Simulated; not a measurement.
The numbers below are computed, except where a source is named.
Species: Fe17+. Configuration: [He] 2s1 2p6 (not the ground configuration). Code: a radial shooting solver on a logarithmic mesh with Libxc functionals. Model: non-relativistic Kohn-Sham, PBEsol, spin-polarised, spherical densities, point nucleus; open shells are filled with parallel spins first.

Unscreened Slater integrals over Kohn-Sham orbitals (cm^-1). They are taken over the spin-up orbitals.

integral     value
F0(2p,2p)   876310
F2(2p,2p)   416350
F0(2p,2s)   802950
G1(2p,2s)   460150
F0(2p,1s)  1195100
G1(2p,1s)   207930
F0(2s,2s)   756070
F0(2s,1s)  1059400
G0(2s,1s)    98852
F0(1s,1s)  3489500

Time and hardware: the calculation behind this took 0.09 s on one thread (processor not recorded).
